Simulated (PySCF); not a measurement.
Caution: the restricted solution is unstable towards spin-unrestricted or complex orbitals, so a lower solution exists.

```xyz
5

Al    -0.6215     0.0036     0.0468
Ge     1.4470    -0.1171     1.5074
Cl     1.6705     0.0373    -0.8310
H     -1.2326     1.4271    -0.2681
H     -1.2634    -1.3509    -0.4550
```

Charge 0, multiplicity 1.

Question: Give the Mulliken and meta-Löwdin atomic charges from B3LYP-D3(BJ)/def2-TZVP run with PySCF 2.14.0.

Answer: 
```csv
atom,Mulliken (e),meta-Löwdin (e)
Al1,0.33,0.27
Ge2,0.19,0.23
Cl3,-0.26,-0.22
H4,-0.13,-0.14
H5,-0.13,-0.14
```
